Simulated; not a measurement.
Q: The mean radii <r> (bohr) of the occupied orbitals of an atom or ion are listed with their occupations. Method: scalar-relativistic Kohn-Sham, LDA (Slater exchange, Perdew-Wang correlation), spin-polarised, spherical densities, finite nucleus; Fermi nuclear charge, rms radius of each element as measured or else 0.836 A^(1/3) + 0.57 fm; computed with a radial shooting solver on a logarithmic mesh with Libxc functionals.

orbital  occ.       <r>
1s up       1  0.009989
1s down     1  0.009989
2s up       1   0.04193
2s down     1   0.04193
2p up       3   0.04206
2p down     3   0.04206
3s up       1    0.1094
3s down     1    0.1094
3p up       3    0.1187
3p down     3    0.1187
3d up       5    0.1095
3d down     5    0.1095
4s up       1    0.2334
4s down     1    0.2334
4p up       3    0.2613
4p down     3    0.2613
4d up       5    0.2699
4d down     5    0.2699
4f up       7    0.2564
4f down     7    0.2564
5s up       1    0.4611
5s down     1    0.4611
5p up       3    0.5330
5p down     3    0.5330
5d up       5    0.6028
5d down     5    0.6028
6s up       1    0.9503
6s down     1    0.9501
5f up       7    0.7303
5f down     7    0.7301
6p up       3     1.198
6p down     3     1.197
7s up       1     2.564
6d up       5     1.865
6d down     5     1.855

Name the element and its charge. Open shells, if any, are filled with parallel spins first.

A: Z = 111, roentgenium, charge 0: Rg in [Rn] 5f14 6d10 7s1. The 1s radius gives Z: for a bare nucleus <r> = (2 gamma + 1)/(2Z) with gamma = sqrt(1 - (Z/c)^2), 0.009788 bohr for Z = 111, and screening makes it slightly larger (0.009989 here). The occupations add up to 111, and the charge is Z minus that.

The run behind this took 0.76 s of wall time on one thread (processor not recorded).
